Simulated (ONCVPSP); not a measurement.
## u(r) = r·R(r): atom against pseudo-atom (radium)

Columns: radius, all-electron u(r) and pseudo u(r) of the 6p shell (level -22.20 eV) of radium in the configuration [Xe] 4f14 5d10 6s2 6p6 7s1; PBE, scalar-relativistic, ONCV scheme, ONCVPSP 4.0.1.

| r (bohr) | all-electron | pseudo |
| --- | --- | --- |
| 0.173 | -0.0309 | 0.0185 |
| 0.345 | 0.2061 | 0.0717 |
| 0.518 | -0.2697 | 0.1545 |
| 0.690 | -0.4159 | 0.2574 |
| 0.862 | -0.2147 | 0.3704 |
| 1.035 | 0.1081 | 0.4833 |
| 1.208 | 0.4040 | 0.5853 |
| 1.380 | 0.6184 | 0.6676 |
| 1.553 | 0.7489 | 0.7257 |
| 1.725 | 0.8077 | 0.7565 |
| 1.898 | 0.8136 | 0.7607 |
| 2.070 | 0.7832 | 0.7410 |
| 2.242 | 0.7305 | 0.7020 |
| 2.415 | 0.6653 | 0.6486 |
| 2.588 | 0.5952 | 0.5869 |
| 2.760 | 0.5257 | 0.5222 |
| 2.932 | 0.4595 | 0.4583 |
| 3.105 | 0.3979 | 0.3976 |
| 3.278 | 0.3422 | 0.3421 |
| 3.450 | 0.2929 | 0.2929 |
| 3.623 | 0.2493 | 0.2493 |
| 3.795 | 0.2115 | 0.2115 |
| 3.968 | 0.1787 | 0.1787 |
| 4.140 | 0.1507 | 0.1507 |
| 4.312 | 0.1267 | 0.1267 |
| 4.485 | 0.1062 | 0.1062 |

Question: How many radial nodes do the two functions have?

Answer: The all-electron 6p function has n − l − 1 = 4 (the table is too coarse to show those close to the nucleus); the pseudo-wave has 0, since the states of the same l below it are removed with the core.

Question: At about which radius was the pseudo-wave matched?

Answer: 3.45 bohr. The columns agree to 0.0005 from 3.10 bohr on; several derivatives are matched, so the curves merge somewhat inside the radius.

Question: Where does each function peak?

Answer: Outermost all-electron maximum near 1.90 bohr, pseudo maximum near 1.90 bohr (to the table’s step).

Question: Is the pseudo-wave norm-conserving?

Answer: Yes: the ONCV scheme keeps the norm inside the radius equal to the all-electron one, which fixes the energy derivative of the logarithmic derivative at the level.

Time and hardware: the ONCVPSP run behind this needed 7.1 s on one thread (processor not recorded).
